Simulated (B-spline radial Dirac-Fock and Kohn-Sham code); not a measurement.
## Core and valence levels of Bk³⁺

System: Bk³⁺ in the configuration [Rn] 5f6 7s2 (an excited configuration); nuclear rms radius 5.8153 fm (A = 247).

Input of the calculation (task.json; shells as n, l, electrons):

```json
{"items": [{
  "Z": 97,
  "q": 3,
  "cfg": [[1, 0, 2], [2, 0, 2], [2, 1, 6], [3, 0, 2], [3, 1, 6], [3, 2, 10], [4, 0, 2], [4, 1, 6], [4, 2, 10], [4, 3, 14], [5, 0, 2], [5, 1, 6], [5, 2, 10], [5, 3, 6], [6, 0, 2], [6, 1, 6], [7, 0, 2]],
  "A": 247,
  "rrms": 5.8153,
  "do": ["binding"]
}]}
```

Run with: `python xray_run.py task.json out`

These are calculated numbers from a radial B-spline solver; the model is Dirac-Fock ΔSCF + Breit + QED. Correlation and solid-state effects are left out. Energies are counted from the vacuum level.

All terms are in eV, carry their sign (relaxation lowers the binding energy) and add up to the binding energy; ⟨r⟩ is the mean radius of the orbital in the initial state.

| subshell | −ε (Koopmans) | relaxation | Gaunt | retardation | QED | binding energy | ⟨r⟩ (bohr) |
| --- | --- | --- | --- | --- | --- | --- | --- |
| K (1s) | 132599.9 | -109.42 | -640.80 | 62.37 | -309.85 | 131602.2 | 0.013 |
| L1 (2s) | 25512.7 | -65.27 | -80.18 | 6.37 | -53.09 | 25320.5 | 0.052 |
| L2 (2p1/2) | 24623.8 | -71.54 | -134.53 | 12.23 | -5.56 | 24424.3 | 0.042 |
| L3 (2p3/2) | 19622.5 | -64.31 | -82.70 | 20.31 | -7.24 | 19488.6 | 0.053 |
| M1 (3s) | 6673.7 | -37.09 | -16.23 | 1.32 | -12.45 | 6609.2 | 0.136 |
| M2 (3p1/2) | 6268.3 | -38.85 | -27.06 | 1.97 | -1.67 | 6202.7 | 0.127 |
| M3 (3p3/2) | 5089.0 | -34.86 | -16.10 | 4.18 | -1.97 | 5040.3 | 0.147 |
| M4 (3d3/2) | 4459.0 | -38.81 | -12.01 | 1.20 | 0.85 | 4410.2 | 0.126 |
| M5 (3d5/2) | 4229.0 | -37.53 | -8.46 | 1.31 | 0.29 | 4184.6 | 0.132 |
| N1 (4s) | 1834.5 | -17.50 | -3.81 | 0.31 | -3.35 | 1810.1 | 0.293 |
| N2 (4p1/2) | 1647.4 | -17.75 | -6.48 | 0.44 | -0.36 | 1623.2 | 0.291 |
| N3 (4p3/2) | 1327.9 | -15.67 | -3.44 | 1.02 | -0.46 | 1309.4 | 0.327 |
| N4 (4d3/2) | 1032.0 | -16.08 | -2.02 | 0.16 | 0.27 | 1014.3 | 0.322 |
| N5 (4d5/2) | 974.0 | -15.49 | -1.15 | 0.20 | 0.13 | 957.7 | 0.333 |
| N6 (4f5/2) | 583.8 | -16.57 | 0.04 | -0.11 | 0.26 | 567.4 | 0.318 |
| N7 (4f7/2) | 568.2 | -16.25 | 0.43 | -0.10 | 0.20 | 552.5 | 0.324 |
| O1 (5s) | 467.9 | -7.12 | -0.85 | 0.06 | -0.85 | 459.2 | 0.605 |
| O2 (5p1/2) | 389.8 | -6.86 | -1.43 | 0.08 | -0.05 | 381.5 | 0.625 |
| O3 (5p3/2) | 309.7 | -5.79 | -0.66 | 0.23 | -0.08 | 303.4 | 0.701 |
| O4 (5d3/2) | 191.8 | -5.09 | -0.23 | 0.01 | 0.09 | 186.5 | 0.771 |
| O5 (5d5/2) | 179.4 | -4.80 | -0.05 | 0.02 | 0.06 | 174.6 | 0.797 |
| O6,7 (5f) | 53.28 | -2.92 | 0.18 | -0.03 | 0.06 | 50.55 | 1.082 |
| P1 (6s) | 106.1 | -1.61 | -0.16 | 0.01 | -0.18 | 104.1 | 1.296 |
| P2 (6p1/2) | 78.80 | -1.47 | -0.25 | 0.01 | 0.00 | 77.10 | 1.412 |
| P3 (6p3/2) | 62.98 | -1.04 | -0.09 | 0.04 | 0.00 | 61.88 | 1.617 |
| Q1 (7s) | 29.33 | -0.14 | -0.02 | 0.00 | -0.03 | 29.13 | 2.948 |

For the deepest level, K (1s), the Breit terms make up -0.440 % of the binding energy, QED -0.235 % and orbital relaxation -0.083 %.
